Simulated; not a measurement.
**Nudged elastic band run: CH6BFO**

input.yaml

```yaml
crystal:
  periodic: [false, false, false]
  atoms:
    - { symbol: B, position_ang: [-0.068652, -0.493782, -0.016671] }
    - { symbol: O, position_ang: [-0.465166, 0.202658, 1.106802] }
    - { symbol: H, position_ang: [-1.249513, -0.168117, 1.549256] }
    - { symbol: C, position_ang: [1.179854, 0.014295, -0.803272] }
    - { symbol: H, position_ang: [1.950707, -0.785522, -0.852595] }
    - { symbol: H, position_ang: [0.907279, 0.222728, -1.860794] }
    - { symbol: H, position_ang: [1.616772, 0.923657, -0.346304] }
    - { symbol: H, position_ang: [-0.725369, -1.47702, -0.329708] }
    - { symbol: F, position_ang: [1.08574, 2.297241, 1.536593] }
    - { symbol: H, position_ang: [0.456548, 1.585962, 1.503994] }
basis:
  gaussian: { orbitals: def2-SVP }
hamiltonian:
  xc: pbe
neb:
  order_check: false
  images: 7
  f_tol: 0.05
  max_iterations: 60
  final_atoms:
    - { symbol: B, position_ang: [-0.04007439, 0.40992812, -0.11067637] }
    - { symbol: O, position_ang: [0.17282024, -0.01179201, 1.65368439] }
    - { symbol: H, position_ang: [-0.70195673, -0.37943848, 1.89087247] }
    - { symbol: C, position_ang: [1.35057957, 0.04619006, -0.77943398] }
    - { symbol: H, position_ang: [1.6059179, -1.02836065, -0.67639919] }
    - { symbol: H, position_ang: [1.30069671, 0.26135534, -1.86871797] }
    - { symbol: H, position_ang: [2.1918445, 0.64549696, -0.37016858] }
    - { symbol: H, position_ang: [-1.0384154, -0.28100759, -0.33468407] }
    - { symbol: F, position_ang: [-0.32002403, 1.76291043, 0.05741473] }
    - { symbol: H, position_ang: [0.16681163, 0.89681781, 2.02540958] }
  initial_path:
    images:
      - { positions_ang: [[-0.068652, -0.493782, -0.016671], [-0.465166, 0.202658, 1.106802], [-1.249513, -0.168117, 1.549256], [1.179854, 0.014295, -0.803272], [1.950707, -0.785522, -0.852595], [0.907279, 0.222728, -1.860794], [1.616772, 0.923657, -0.346304], [-0.725369, -1.47702, -0.329708], [1.08574, 2.297241, 1.536593], [0.456548, 1.585962, 1.503994]] }
      - { positions_ang: [[-0.0436947, -0.387839, -0.00378796], [-0.3389771, 0.18322124, 1.27610496], [-1.14390844, -0.1824142, 1.70354196], [1.23552978, 0.01294855, -0.79882653], [1.92720304, -0.83967492, -0.85101169], [0.98054527, 0.263367, -1.84807578], [1.73844612, 0.86732132, -0.32728214], [-0.79263547, -1.17288862, -0.38169826], [0.79382011, 2.10047017, 1.24576554], [0.33187137, 1.47758846, 1.47257089]] }
      - { positions_ang: [[-0.0187374, -0.281896, 0.00909508], [-0.21278819, 0.16378449, 1.44540792], [-1.03830387, -0.1967114, 1.85782792], [1.29120556, 0.01160209, -0.79438106], [1.90369909, -0.89382785, -0.84942838], [1.05381155, 0.30400599, -1.83535756], [1.86012025, 0.81098565, -0.30826028], [-0.85990193, -0.86875723, -0.43368851], [0.50190021, 1.90369934, 0.95493809], [0.20719475, 1.36921492, 1.44114778]] }
      - { positions_ang: [[0.00621989, -0.175953, 0.02197813], [-0.08659929, 0.14434773, 1.61471087], [-0.93269931, -0.2110086, 2.01211388], [1.34688134, 0.01025564, -0.78993558], [1.88019513, -0.94798077, -0.84784507], [1.12707782, 0.34464499, -1.82263935], [1.98179437, 0.75464997, -0.28923841], [-0.9271684, -0.56462585, -0.48567877], [0.20998032, 1.70692851, 0.66411063], [0.08251812, 1.26084138, 1.40972467]] }
      - { positions_ang: [[0.03117719, -0.07001, 0.03486117], [0.03958961, 0.12491098, 1.78401383], [-0.82709474, -0.2253058, 2.16639984], [1.40255712, 0.00890918, -0.78549011], [1.85669118, -1.00213369, -0.84626176], [1.20034409, 0.38528398, -1.80992113], [2.1034685, 0.69831429, -0.27021655], [-0.99443487, -0.26049447, -0.53766902], [-0.08193957, 1.51015768, 0.37328317], [-0.0421585, 1.15246784, 1.37830157]] }
      - { positions_ang: [[0.0133643, 0.04997453, -0.00152322], [0.07289727, 0.09073523, 1.75143147], [-0.79581024, -0.26383897, 2.097518], [1.38956273, 0.0182294, -0.78397608], [1.79399786, -1.00869043, -0.80379612], [1.22543224, 0.35430182, -1.82462034], [2.1255625, 0.68510996, -0.29520456], [-1.00543, -0.26562275, -0.48692278], [-0.14146069, 1.57334587, 0.29431606], [0.01008403, 1.08855533, 1.54007857]] }
      - { positions_ang: [[-0.0044486, 0.16995906, -0.0379076], [0.10620492, 0.05655948, 1.71884911], [-0.76452574, -0.30237214, 2.02863615], [1.37656834, 0.02754962, -0.78246205], [1.73130454, -1.01524717, -0.76133048], [1.2505204, 0.32331966, -1.83931955], [2.1476565, 0.67190563, -0.32019256], [-1.01642513, -0.27075103, -0.43617655], [-0.2009818, 1.63653406, 0.21534895], [0.06232656, 1.02464283, 1.70185558]] }
      - { positions_ang: [[-0.02226149, 0.28994359, -0.07429199], [0.13951258, 0.02238373, 1.68626675], [-0.73324123, -0.34090531, 1.95975431], [1.36357396, 0.03686984, -0.78094801], [1.66861122, -1.02180391, -0.71886483], [1.27560855, 0.2923375, -1.85401876], [2.1697505, 0.65870129, -0.34518057], [-1.02742026, -0.27587931, -0.38543031], [-0.26050292, 1.69972225, 0.13638184], [0.11456909, 0.96073032, 1.86363258]] }
      - { positions_ang: [[-0.04007439, 0.40992812, -0.11067637], [0.17282024, -0.01179201, 1.65368439], [-0.70195673, -0.37943848, 1.89087247], [1.35057957, 0.04619006, -0.77943398], [1.6059179, -1.02836065, -0.67639919], [1.30069671, 0.26135534, -1.86871797], [2.1918445, 0.64549696, -0.37016858], [-1.0384154, -0.28100759, -0.33468407], [-0.32002403, 1.76291043, 0.05741473], [0.16681163, 0.89681781, 2.02540958]] }
```

Command:

```bash
$ dft run input.yaml --threads 2 --pin off --max-ram 3072MiB --backend cpu --events-out ev --progress --plain --runs-dir out
```

Output, in part (warnings, iteration lines, the closing report on the highest movable image, with atoms numbered from 0):

```
NEB end point (image 0): max|allowed force component| = 1.042e-2 eV/Å (the criterion of neb.relax_end_points is 1.000e-2)
NEB end point (image 8): max|allowed force component| = 1.784e-2 eV/Å (the criterion of neb.relax_end_points is 1.000e-2)
NEB iter   1: max|band force component| = 1.555e1 eV/Å  barrier→ = 3.2312 eV  barrier← = 3.4374 eV  Δτ_max = 0.1974 Å  (229 SCF iters)
NEB iter   2: max|band force component| = 2.579e0 eV/Å  barrier→ = 1.0709 eV  barrier← = 1.2771 eV  Δτ_max = 0.1951 Å  (219 SCF iters)
NEB iter   3: max|band force component| = 1.592e0 eV/Å  barrier→ = 0.7931 eV  barrier← = 0.9993 eV  Δτ_max = 0.1983 Å  (204 SCF iters)
NEB iter   4: max|band force component| = 3.449e0 eV/Å  barrier→ = 1.1650 eV  barrier← = 1.3712 eV  Δτ_max = 0.0985 Å  (211 SCF iters)
NEB iter   5: max|band force component| = 1.848e0 eV/Å  barrier→ = 0.9371 eV  barrier← = 1.1433 eV  Δτ_max = 0.1017 Å  (196 SCF iters)
NEB iter   6: max|band force component| = 1.076e0 eV/Å  barrier→ = 0.7750 eV  barrier← = 0.9812 eV  Δτ_max = 0.1013 Å  (199 SCF iters)
NEB iter   7: max|band force component| = 1.863e0 eV/Å  barrier→ = 0.6194 eV  barrier← = 0.8256 eV  Δτ_max = 0.0501 Å  (198 SCF iters)
NEB iter   8: max|band force component| = 9.735e-1 eV/Å  barrier→ = 0.5212 eV  barrier← = 0.7274 eV  Δτ_max = 0.1003 Å  (198 SCF iters)
NEB iter   9: max|band force component| = 1.305e0 eV/Å  barrier→ = 0.4106 eV  barrier← = 0.6168 eV  Δτ_max = 0.0499 Å  (204 SCF iters)
NEB iter  10: max|band force component| = 5.349e-1 eV/Å  barrier→ = 0.4493 eV  barrier← = 0.6555 eV  Δτ_max = 0.0997 Å  (197 SCF iters)
NEB iter  11: max|band force component| = 5.473e-1 eV/Å  barrier→ = 0.4608 eV  barrier← = 0.6670 eV  Δτ_max = 0.0997 Å  (199 SCF iters)
NEB iter  12: max|band force component| = 2.555e-1 eV/Å  barrier→ = 0.4400 eV  barrier← = 0.6462 eV  CI = image 6  Δτ_max = 0.1211 Å  (187 SCF iters)
NEB iter  13: max|band force component| = 2.217e-1 eV/Å  barrier→ = 0.4446 eV  barrier← = 0.6508 eV  CI = image 6  Δτ_max = 0.0707 Å  (198 SCF iters)
NEB iter  14: max|band force component| = 1.445e-1 eV/Å  barrier→ = 0.4429 eV  barrier← = 0.6491 eV  CI = image 6  Δτ_max = 0.0530 Å  (189 SCF iters)
NEB iter  15: max|band force component| = 9.725e-2 eV/Å  barrier→ = 0.4419 eV  barrier← = 0.6481 eV  CI = image 6  Δτ_max = 0.0234 Å  (202 SCF iters)
NEB iter  16: max|band force component| = 1.649e-2 eV/Å  barrier→ = 0.4418 eV  barrier← = 0.6480 eV  CI = image 6  Δτ_max = 0.0000 Å  (385 SCF iters)
Total energy: -6563.46658838 eV, -241.2029482456 hartree
Atom 0 at     0.025272     0.121204     0.076696 Å, force     0.002464     0.000048     0.002939 eV/Å
Atom 1 at     0.177272     0.004789     1.585196 Å, force    -0.003365     0.007368     0.000375 eV/Å
Atom 2 at    -0.619890    -0.405263     1.968922 Å, force    -0.002249    -0.006445     0.002152 eV/Å
Atom 3 at     1.372355     0.008263    -0.726333 Å, force     0.002030    -0.004208    -0.002008 eV/Å
Atom 4 at     1.655562    -1.063019    -0.815170 Å, force     0.001480     0.000182    -0.005022 eV/Å
Atom 5 at     1.271700     0.399021    -1.759285 Å, force    -0.000656     0.002727     0.003141 eV/Å
Atom 6 at     2.213860     0.534552    -0.230692 Å, force     0.000179    -0.001019     0.001494 eV/Å
Atom 7 at    -1.032073    -0.326618    -0.336467 Å, force    -0.002999    -0.004307     0.000769 eV/Å
Atom 8 at    -0.282445     1.792032     0.383185 Å, force    -0.002086     0.009041    -0.007615 eV/Å
Atom 9 at    -0.093412     1.257139     1.341249 Å, force     0.005201    -0.003387     0.003776 eV/Å
Dipole moment:    -0.159571    -0.153554     0.347012 e Å
```

It converged. A vibrational analysis at the climbing image gives one clearly imaginary mode, 648i cm⁻¹: a first-order saddle point. The orbitals stay closed-shell, which can raise the energy where a bond breaks towards radicals; this wasn't checked here.

Final band (atoms are numbered from 1 in the order of the input):

```tsv
image	path coordinate (Å)	energy (kcal/mol)	F9–H10 (Å)	B1–F9 (Å)	O2–H10 (Å)
0	0.00	0.0	0.95	3.40	1.71
1	0.58	0.4	0.95	3.32	1.71
2	1.15	1.2	0.95	3.17	1.72
3	1.73	1.8	0.95	2.98	1.75
4	2.30	2.0	0.95	2.76	1.79
5	2.88	3.6	0.96	2.32	1.71
6	3.46	10.2	1.11	1.73	1.30
7	4.00	-2.1	1.70	1.44	1.00
8	4.54	-4.8	2.20	1.39	0.98
```

Run time: 2.6 min on 2 threads of Intel(R) Xeon(R) Platinum 8259CL CPU @ 2.50GHz (Skylake/Cascade Lake), with other jobs on the host, peak memory 0.14 GiB.
